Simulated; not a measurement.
`C[SiH2][CH2][GeH3]` + ethanol → `CC[O][GeH3]` + `C[SiH2]C`  (ligand exchange at a Ge–C bond)

Calculated with an electronic-structure code (gas phase, PBE0-D4/def2-TZVP geometries, no zero-point term in ΔE). CCSD(T)/CBS adds triple-zeta CCSD(T) − MP2 to the extrapolated MP2 energy (def2 sets, frozen cores). DFT in def2-TZVPP. B3LYP here is the variant with VWN-RPA as its local correlation; programs differ in this. For Ge outer-core shells are correlated without core-valence functions, which leaves a few kJ/mol of doubt a bond. Scalar relativity is left out up to krypton. Each species was taken in one conformer, which may not be the lowest.

CCSD(T)/CBS gives -29.3 kJ/mol.

Q: Another level gave -36.4 kJ/mol. Which?
A. B3LYP/def2-TZVPP
B. PBE0-D4/def2-TZVPP
C. MP2/def2-TZVPP
D. r2SCAN/def2-TZVPP

A: D. r2SCAN -36.4, MP2/def2-TZVPP -32.1, PBE0-D4 -27.5, B3LYP -41.7 kJ/mol.

Largest T1 diagnostic among the species: 0.011.

The D4 term adds +4.6 kJ/mol with B3LYP and +2.6 kJ/mol with PBE0; it sums over pairs of atoms, weighted by their polarisabilities, and B3LYP, whose exchange is more repulsive, gets the larger term. In def2-TZVPP, CCSD(T) changes the Hartree–Fock value by +16.8 kJ/mol (the triples alone add +1.1 kJ/mol) and MP2 changes it by +16.7 kJ/mol.

CCSD(T)/CBS has its own doubt, a few kJ/mol and more with outer-core shells, so smaller differences from it don't rank the levels.

Wall-clock times of runs on species here (9 to 14 atoms): PBE0-D4/def2-TZVPP single point (4 runs), 2.2 to 3.3 s each on 2 to 4 threads, plus one NVIDIA H100 GPU for one of the runs; PBE0-D4/def2-TZVP vibrational analysis (3 runs), 63 s to 2.9 min each on 2 to 4 threads. They ran on AMD EPYC 7R13 or Arm Neoverse V1 (where recorded). Some hosts and some GPUs were shared, so the times are rough. The program was a development build.
